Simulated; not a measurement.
(LiCCH)2 ring (C4H2Li2), 8 atoms. Hardware: 4 threads of Arm Neoverse V2 on a shared host.

Correlated methods freeze 4 core orbitals; core or outer-core shells of Li are correlated, in sets that lack core-valence functions.

Problem. How many basis functions does each of these runs have, and roughly what does it cost? PBE-D4/def2-TZVP, charge 1 doublet at the geometry of the charge 0 singlet, energy, from earlier orbitals; CAM-B3LYP-D4/def2-TZVP, charge 0 singlet, energy, from earlier orbitals; B3LYP-D4/6-31G, charge 0 singlet, energy; PBE0-D4/def2-TZVP, charge 1 doublet at the geometry of the charge 0 singlet, energy, from earlier orbitals; B97M-V/def2-TZVP, charge 0 singlet, energy, from earlier orbitals; CCSD(T)/def2-TZVPP, charge 1 doublet at the geometry of the charge 0 singlet, energy, from earlier orbitals; PBE0-D4/def2-TZVPD, charge -1 doublet at the geometry of the charge 0 singlet, energy, from earlier orbitals; r2SCAN-D4/def2-TZVP, charge 0 triplet at the geometry of the charge 0 singlet, energy, from earlier orbitals; PBE0-D4/def2-TZVPD, charge 0 singlet, energy, from earlier orbitals; r2SCAN-D4/def2-TZVP, charge 1 doublet at the geometry of the charge 0 singlet, energy, from earlier orbitals; HF/6-31G, charge 0 singlet, energy; PBE0-D4/def2-TZVP, charge 0 singlet, energy, from earlier orbitals.

Solution. Other jobs shared the machine, so times can vary by a factor of up to 3. A dash marks memory too small to be measured apart from the calling script's.

| run | functions | fitting or Cholesky vectors | wall time | peak host memory (GiB) |
| --- | --- | --- | --- | --- |
| HF/6-31G, charge 0 singlet, energy | 58 | 824 | 0.2 s | – |
| B3LYP-D4/6-31G, charge 0 singlet, energy | 58 | 824 | 0.5 s | – |
| PBE0-D4/def2-TZVP, charge 0 singlet, energy, from earlier orbitals | 164 | 1066 | 1 s | – |
| CAM-B3LYP-D4/def2-TZVP, charge 0 singlet, energy, from earlier orbitals | 164 | 1066 | 1.1 s | – |
| PBE0-D4/def2-TZVPD, charge 0 singlet, energy, from earlier orbitals | 200 | 1128 | 1.6 s | – |
| PBE-D4/def2-TZVP, charge 1 doublet at the geometry of the charge 0 singlet, energy, from earlier orbitals | 164 | 1066 | 1.8 s | – |
| PBE0-D4/def2-TZVP, charge 1 doublet at the geometry of the charge 0 singlet, energy, from earlier orbitals | 164 | 1066 | 2.8 s | – |
| B97M-V/def2-TZVP, charge 0 singlet, energy, from earlier orbitals | 164 | 1066 | 3.5 s | – |
| r2SCAN-D4/def2-TZVP, charge 1 doublet at the geometry of the charge 0 singlet, energy, from earlier orbitals | 164 | 1066 | 3.5 s | – |
| PBE0-D4/def2-TZVPD, charge -1 doublet at the geometry of the charge 0 singlet, energy, from earlier orbitals | 200 | 1128 | 3.7 s | – |
| r2SCAN-D4/def2-TZVP, charge 0 triplet at the geometry of the charge 0 singlet, energy, from earlier orbitals | 164 | 1066 | 7.5 s | – |
| CCSD(T)/def2-TZVPP, charge 1 doublet at the geometry of the charge 0 singlet, energy, from earlier orbitals | 190 | 1218 | 7.5 min | 2.5 |
